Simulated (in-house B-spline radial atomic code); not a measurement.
BSE on G0W0@HF excitations of No III (No2+)

Method: BSE on G0W0@HF. Computed with an all-electron radial atomic-structure program (B-spline basis): linear response of the closed shell [Rn] 5f14 with a statically screened interaction on G0W0 levels; scalar-relativistic (spin-free one-electron X2C), finite nucleus, no spin-orbit coupling, no double excitations, S, P, D and F terms only; shells from n = 4 respond. Only terms of natural parity with L up to 3 were computed.

Spin-orbit coupling is strong here, so these LS terms don't match observed levels.

Command:
```bash
python run_td.py task.json out
```
Settings (radii: box in bohr, nucleus in fm):
```
Z                        102
electrons                100
configuration            [Rn] 5f14
hamiltonian              x2c
method                   bse
box_radius               29.48
rms_radius               5.89892
intervals                72
```

Run time, properties included: 17 s on 1 thread of Arm Neoverse N1, with other jobs on the host.

The lowest states, in the order of their Tamm-Dancoff energies; the method's threshold (minus the highest G0W0 level) is 27.657 eV. Labels give the largest channel, * marks a mixed state, and oscillator strengths are full-response dipole values. Energies in eV:

| state | full response | Tamm-Dancoff | oscillator strength |
| --- | --- | --- | --- |
| 5f → 7s 3F | 6.349 | 6.357 | - |
| 5f → 7s 1F | 6.522 | 6.526 | - |
| 5f → 6d 3P | 7.794 | 7.859 | - |
| 5f → 6d 3F | 8.790 | 8.816 | - |
| 5f → 6d 1F | 9.297 | 9.311 | - |
| 5f → 6d 1P | 9.754 | 10.175 | 0.249 |
| 5f → 7p 3D | 12.676 | 12.681 | - |
| 5f → 7p 1D | 12.901 | 12.913 | - |
| 5f → 8s 3F | ? | ? | - |
| 5f → 8s 1F | 17.498 | 17.499 | - |
| 5f → 7d 3P | ? | ? | - |
| 5f → 7d 3F | 18.658 | 18.662 | - |
| 5f → 7d 1F | 18.760 | 18.762 | - |
| 5f → 7d 1P | 18.791 | 18.847 | 0.00368 |
| 5f → 8p 3D | 19.643 | 19.645 | - |
| 5f → 8p 1D | 19.727 | 19.731 | - |

(1) Where does 5f → 8s 3F lie?

(2) Where does 5f → 7d 3P lie?

(3) How large is the singlet-triplet splitting of 5f → 7s (F terms) in Tamm-Dancoff?

(4) What polarisabilities and dispersion coefficient does the method give?

Answers

(1) At 17.452 eV in full response, 17.453 eV in Tamm-Dancoff.

(2) At 18.451 eV in full response, 18.460 eV in Tamm-Dancoff.

(3) 0.17 eV, from the unrounded values.

(4) Dipole 7.871 bohr³, quadrupole 17.66 bohr⁵, C6 53.73 hartree·bohr⁶ for two such species.
